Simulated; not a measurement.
Cost and result for the atomization energy of CF$_{3}$NOSn, SMILES `O=C=[N][Sn]([F])([F])[F]` (7 atoms, 6 bonds).

Cartesian coordinates in Å:
```
O 2.030 -0.747 -2.142
C 1.311 -0.162 -1.448
N 0.586 0.529 -0.769
Sn -0.657 0.172 0.707
F 0.226 -0.502 2.227
F -1.992 -1.065 0.226
F -1.503 1.775 1.198
```

Total charge 0; spin multiplicity 1. Correlated methods include outer-core shells of Sn, which these sets cover unevenly. Sn: def2 effective core potential. Geometry: relaxed with PBE0-D4/def2-TZVP. It is one conformer, not always the lowest. Program: an electronic-structure code. All runs use 4 threads of an Arm Neoverse V2 on a shared host. Times are those of one run each, without the atoms' runs, and a repeat can differ threefold. Electronic energies, without spin–orbit coupling; frozen cores. CCSD(T)/CBS adds CCSD(T) − MP2 in def2-TZVPP to the MP2 limit, and its time is that of the two runs behind it. T1 = 0.016. With those shells the extrapolation isn't a true limit. B3LYP takes the VWN-RPA correlation (the form of Gaussian; ORCA's B3LYP/G).

CCSD(T)/CBS is a level of theory with its own doubt, some kJ/mol a heavy atom from the limit and from the frozen cores, so smaller differences don't rank the functionals.

```tsv
level	functions	wall time
revPBE-D4/def2-TZVPP	236	1.9 s
PBE-D4/def2-TZVPP (with forces)	236	2.2 s
BHLYP-D4/def2-TZVPP	236	3.1 s
CAM-B3LYP-D4/def2-TZVPP	236	3.3 s
B3LYP-D4/def2-TZVPP (with forces)	236	4.2 s
r2SCAN-D4/def2-TZVPP (with forces)	236	4.3 s
r2SCANh-D4/def2-TZVPP	236	4.9 s
RPA@PBE/def2-TZVPP	236	6 s
ωB97X-V/def2-TZVPP	236	7 s
CCSD(T)/def2-SVP	110	13 s
MP2/def2-QZVPP	424	17 s
CCSD(T)/def2-TZVPP	236	5.9 min
CCSD(T)/CBS(def2)	–	6.2 min
```

Task: What atomization energy does each give, and how far from CCSD(T)/CBS? (Estimate.)

Result: Computed: 
```csv
level,atomization (kcal/mol),difference from CCSD(T)/CBS,per bond
revPBE-D4/def2-TZVPP,714.1,3.6,0.6
PBE-D4/def2-TZVPP (with forces),746.1,35.6,5.9
BHLYP-D4/def2-TZVPP,648.2,-62.3,-10.4
CAM-B3LYP-D4/def2-TZVPP,707.8,-2.7,-0.5
B3LYP-D4/def2-TZVPP (with forces),700.2,-10.3,-1.7
r2SCAN-D4/def2-TZVPP (with forces),710.5,0.0,0.0
r2SCANh-D4/def2-TZVPP,695.1,-15.4,-2.6
RPA@PBE/def2-TZVPP,629.3,-81.2,-13.5
ωB97X-V/def2-TZVPP,711.3,0.8,0.1
CCSD(T)/def2-SVP,643.7,-66.8,-11.1
MP2/def2-QZVPP,742.1,31.6,5.3
CCSD(T)/def2-TZVPP,678.4,-32.1,-5.4
CCSD(T)/CBS(def2),710.5,0.0,0.0
```

From BLYP to BHLYP (50 % exact exchange), in def2-TZVPP and without D4, the atomization energy moves by −70.0 kcal/mol: exact exchange takes away binding that semilocal exchange gives to molecules. The D4 term adds +6.6 kcal/mol with B3LYP and +3.5 kcal/mol with PBE0; it sums over pairs of atoms, weighted by their polarisabilities, and B3LYP, whose exchange is more repulsive, gets the larger term. At CCSD(T), def2-SVP lies −66.8 kcal/mol from the extrapolated value and def2-TZVPP −32.1 kcal/mol: correlation converges slowly with the basis, and small sets miss more of it in the bonded molecule than in its fragments.

Spin–orbit coupling would lower the free Sn atoms strongly, and the atomization energy with them, by more than many differences here. For some Ge, Se and Sn compounds the MP2-based and the directly extrapolated limit differ by 10 to 25 kJ/mol.
